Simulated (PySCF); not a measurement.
Isomers of C4H10O2SSi, mass 150.017 u with the commonest isotopes. Method used: PBE0/pcSseg-1 in PySCF (dipole) on a GFN2-xTB geometry, gas phase. One conformer each, none proved a minimum here; rigid rotors.

Problem. Order these by out-of-plane moment Σ m c² = (Ia + Ib − Ic)/2, largest first.
A. `[OH:1][CH2:2][C@@H:3]1[CH2:4][S:5][C@@H:6]1[O:7][SiH3:8]` with H–O1–C2–C3 59°, O1–C2–C3–C4 46°, S5–C6–O7–Si8 65°, C2–C3–C4–S5 -134°, C3–C4–S5–C6 11°, C4–S5–C6–O7 107°, C2–C3–C6–S5 134°
B. `[CH3:1][CH2:2][Si@H:3]([O:4][CH:5]=[O:6])[S:7][CH3:8]` with C1–C2–Si3–O4 177°, C2–Si3–O4–C5 177°, Si3–O4–C5–O6 0°, C2–Si3–S7–C8 -168°
C. `[CH3:1][C@@H:2]([C:3](=[O:4])[SiH3:5])[S@@:6]([CH3:7])=[O:8]` with C1–C2–C3–O4 -154°, C1–C2–S6–C7 172°
D. `[CH3:1][S:2](=[O:3])(=[O:4])[C@@H:5]1[CH2:6][CH2:7][SiH2:8]1` with C1–S2–C5–C6 -77°, S2–C5–C6–C7 -96°, C5–C6–C7–Si8 -10°, C6–C7–Si8–C5 8°, S2–C5–Si8–C7 103°
E. `[CH3:1][S:2][Si@H:3]([OH:4])[CH2:5][CH2:6][CH:7]=[O:8]` with C1–S2–Si3–O4 -45°, S2–Si3–O4–H -176°, S2–Si3–C5–C6 -145°, Si3–C5–C6–C7 -50°, C5–C6–C7–O8 13°

Solution. C (112.60 u·Å²), D (66.16 u·Å²), A (46.14 u·Å²), B (28.49 u·Å²), E (24.27 u·Å²).

Problem. Order these by rotational constant C, smallest first.
A. `[CH3:1][S:2](=[O:3])(=[O:4])[C@@H:5]1[CH2:6][CH2:7][SiH2:8]1` with C1–S2–C5–C6 -77°, S2–C5–C6–C7 -96°, C5–C6–C7–Si8 -10°, C6–C7–Si8–C5 8°, S2–C5–Si8–C7 103°
B. `[CH3:1][CH2:2][Si@H:3]([O:4][CH:5]=[O:6])[S:7][CH3:8]` with C1–C2–Si3–O4 177°, C2–Si3–O4–C5 177°, Si3–O4–C5–O6 0°, C2–Si3–S7–C8 -168°
C. `[CH3:1][C@@H:2]([C:3](=[O:4])[SiH3:5])[S@@:6]([CH3:7])=[O:8]` with C1–C2–C3–O4 -154°, C1–C2–S6–C7 172°
D. `[OH:1][CH2:2][C@@H:3]1[CH2:4][S:5][C@@H:6]1[O:7][SiH3:8]` with H–O1–C2–C3 59°, O1–C2–C3–C4 46°, S5–C6–O7–Si8 65°, C2–C3–C4–S5 -134°, C3–C4–S5–C6 11°, C4–S5–C6–O7 107°, C2–C3–C6–S5 134°
E. `[CH3:1][S:2][Si@H:3]([OH:4])[CH2:5][CH2:6][CH:7]=[O:8]` with C1–S2–Si3–O4 -45°, S2–Si3–O4–H -176°, S2–Si3–C5–C6 -145°, Si3–C5–C6–C7 -50°, C5–C6–C7–O8 13°

Solution. E (678.9 MHz), B (736.8 MHz), D (846.2 MHz), C (1019 MHz), A (1051 MHz).

Problem. Order these by radius of gyration √(Σ m r²/M), smallest first.
A. `[CH3:1][S:2][Si@H:3]([OH:4])[CH2:5][CH2:6][CH:7]=[O:8]` with C1–S2–Si3–O4 -45°, S2–Si3–O4–H -176°, S2–Si3–C5–C6 -145°, Si3–C5–C6–C7 -50°, C5–C6–C7–O8 13°
B. `[CH3:1][S:2](=[O:3])(=[O:4])[C@@H:5]1[CH2:6][CH2:7][SiH2:8]1` with C1–S2–C5–C6 -77°, S2–C5–C6–C7 -96°, C5–C6–C7–Si8 -10°, C6–C7–Si8–C5 8°, S2–C5–Si8–C7 103°
C. `[CH3:1][CH2:2][Si@H:3]([O:4][CH:5]=[O:6])[S:7][CH3:8]` with C1–C2–Si3–O4 177°, C2–Si3–O4–C5 177°, Si3–O4–C5–O6 0°, C2–Si3–S7–C8 -168°
D. `[CH3:1][C@@H:2]([C:3](=[O:4])[SiH3:5])[S@@:6]([CH3:7])=[O:8]` with C1–C2–C3–O4 -154°, C1–C2–S6–C7 172°
E. `[OH:1][CH2:2][C@@H:3]1[CH2:4][S:5][C@@H:6]1[O:7][SiH3:8]` with H–O1–C2–C3 59°, O1–C2–C3–C4 46°, S5–C6–O7–Si8 65°, C2–C3–C4–S5 -134°, C3–C4–S5–C6 11°, C4–S5–C6–O7 107°, C2–C3–C6–S5 134°

Solution. B (1.910 Å), D (2.014 Å), E (2.071 Å), C (2.182 Å), A (2.264 Å).

| SMILES | point group | Ia (u·Å²) | Ib (u·Å²) | Ic (u·Å²) | κ | μa (D) | μb (D) | μc (D) |
| --- | --- | --- | --- | --- | --- | --- | --- | --- |
| CS[Si@H](O)CCC=O | C1 | 161.79 | 631.19 | 744.45 | -0.90 | 3.67 | 0.73 | 0.52 |
| CS(=O)(=O)[C@@H]1CC[SiH2]1 | C1 | 195.37 | 417.82 | 480.86 | -0.79 | 1.17 | 3.02 | 2.66 |
| OC[C@@H]1CS[C@@H]1O[SiH3] | C1 | 279.54 | 410.00 | 597.25 | -0.20 | 0.62 | 0.04 | 1.83 |
| C[C@@H](C(=O)[SiH3])[S@@](C)=O | C1 | 264.79 | 456.42 | 496.01 | -0.80 | 0.91 | 0.95 | 2.41 |
| CC[Si@H](OC=O)SC | C1 | 287.88 | 455.04 | 685.95 | -0.27 | 1.00 | 1.15 | 0.26 |

Run times: 5 timed runs behind this (PBE0/pcSseg-1 NMR shielding; inputs of 18 atoms) needed 27 to 80 s of wall time each (median 39 s), on one thread of various Arm Neoverse processors. The hosts were shared with other jobs, which can slow a run.
